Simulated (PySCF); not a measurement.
Task: Write Cartesian coordinates for `CCC(C)(C)C[C@H](C)F` as optimised with PBE0-D3(BJ)/def2-SVP.

Result: 
```
atom  x, y, z in Å
C1     1.6702    0.8035    1.6858
C2     1.5680    0.6649    0.1745
C3     0.7379   -0.5192   -0.3611
C4     1.3867   -1.8460    0.0445
C5     0.7236   -0.4385   -1.8902
C6    -0.6948   -0.5136    0.2067
C7    -1.5209    0.7488    0.0558
C8    -2.8473    0.6743    0.7771
F9    -1.7771    0.9866   -1.2888
H10    2.0936   -0.0966    2.1573
H11    2.3222    1.6483    1.9552
H12    0.6915    0.9907    2.1554
H13    1.1613    1.5991   -0.2503
H14    2.5832    0.5762   -0.2505
H15    1.4234   -1.9740    1.1373
H16    0.8214   -2.6971   -0.3675
H17    2.4173   -1.9127   -0.3392
H18    1.7487   -0.5172   -2.2870
H19    0.1315   -1.2601   -2.3235
H20    0.2867    0.5049   -2.2429
H21   -0.6500   -0.7430    1.2848
H22   -1.2632   -1.3429   -0.2510
H23   -0.9531    1.6221    0.4240
H24   -3.4239   -0.2000    0.4382
H25   -2.6960    0.5904    1.8635
H26   -3.4402    1.5788    0.5790
```

Any rigid rotation of these coordinates is as good. Atoms count from 1 in this order. The C–C distances run from 1.512 Å (C7–C8, drawn single) to 1.542 Å (C2–C3, drawn single), a spread of 0.030 Å. Of the pairs four or more bonds apart, F9···H20 is among the closest relative to their van der Waals radii: 2.32 Å, 87 % of the sum of Bondi's values.

Bonds between heavy atoms (Å): C1–C2 1.521, C2–C3 1.542, C3–C4 1.532, C3–C5 1.531, C3–C6 1.541, C6–C7 1.516, C7–C8 1.512, C7–F9 1.389.

Method used: PySCF 2.14.0, PBE0-D3(BJ)/def2-SVP geometry optimisation, gas phase.

Point group: C1 (no symmetry element, even within 0.4 Å). PBE0-D3(BJ)/def2-SVP frequencies: not computed here. One conformer, not necessarily the lowest (C1–C2–C3–C4 -64°, C2–C3–C6–C7 54°, C3–C6–C7–C8 -174°).

Time and hardware: the PBE0-D3(BJ)/def2-SVP geometry optimisation behind this (26 atoms in its input) took 9 min on one thread (processor not recorded).
